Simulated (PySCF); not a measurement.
Species: C₆H₉FO₂.
Numbering: `[F:1][C@@:2]1([CH:3]2[CH2:4][CH2:5]2)[CH2:6][O:7][CH2:8][O:9]1` (hydrogens: H10 on C3; H11, H12 on C4; H13, H14 on C5; H15, H16 on C6; H17, H18 on C8)

Geometry (PBE0-D3(BJ)/def2-SVP, Å), atoms numbered from 1 in this order:
```
atom  x, y, z in Å
F1    -0.0670   -0.2676   -1.5420
C2     0.2855    0.0932   -0.2483
C3    -0.9286    0.0057    0.6259
C4    -1.9268   -1.0920    0.4056
C5    -2.2789    0.3248    0.0671
C6     1.4951   -0.7695    0.1648
O7     2.5790    0.1251    0.1872
C8     2.1662    1.2579   -0.5077
O9     0.7885    1.3774   -0.2603
H10   -0.7185    0.3105    1.6551
H11   -2.3814   -1.5546    1.2848
H12   -1.7442   -1.7717   -0.4303
H13   -2.3294    0.5926   -0.9902
H14   -2.9783    0.8606    0.7130
H15    1.6325   -1.5748   -0.5773
H16    1.3680   -1.2126    1.1632
H17    2.3484    1.1562   -1.5979
H18    2.6813    2.1470   -0.1170
```

The closed-shell ground state was solved at several levels (PySCF, density fitting, gas phase, non-relativistic).

```json
{"level": "PBE0/pcSseg-1", "basis functions": "198", "HOMO (eV)": "-7.77", "LUMO (eV)": "1.34", "gap (eV)": "9.11", "dipole (D)": "1.12"}
{"level": "wB97X-D/pcSseg-1", "basis functions": "198", "HOMO (eV)": "-9.72", "LUMO (eV)": "3.18", "gap (eV)": "12.90", "dipole (D)": "1.12"}
```

Problem. Estimate the row for wB97X-D/def2-SVPD, a basis of 261 functions; the other rows only guide the guess.

Solution. HOMO -9.81 eV, LUMO 2.34 eV, gap 12.15 eV, dipole 1.16 D.

Problem. Over all these levels, which gives the widest orbital gap and which the narrowest?

Solution. wB97X-D/pcSseg-1 (range-separated hybrid) has the widest, 12.90 eV, and PBE0/pcSseg-1 (global hybrid, 25 % exact exchange) the narrowest, 9.11 eV. The two share the basis. From the narrowest to the widest the HOMO moves by -1.95 eV and the LUMO by +1.84 eV.

Problem. How far do the dipole and the HOMO energy spread over the levels?

Solution. The dipole runs from 1.12 to 1.16 D (mean 1.13 D) and the HOMO from -9.81 to -7.77 eV.

One conformer stands for the species.

Wall time of the runs with 18 atoms in the input: wB97X-D/pcSseg-1 NMR shielding, 71 s; PBE0/pcSseg-1 NMR shielding, 71 s; TDDFT wB97X-D/def2-SVPD, 13 min. They ran on one thread of Arm Neoverse N1. Each time covers all that its run computed. The hosts were shared with other jobs, which can slow a run.
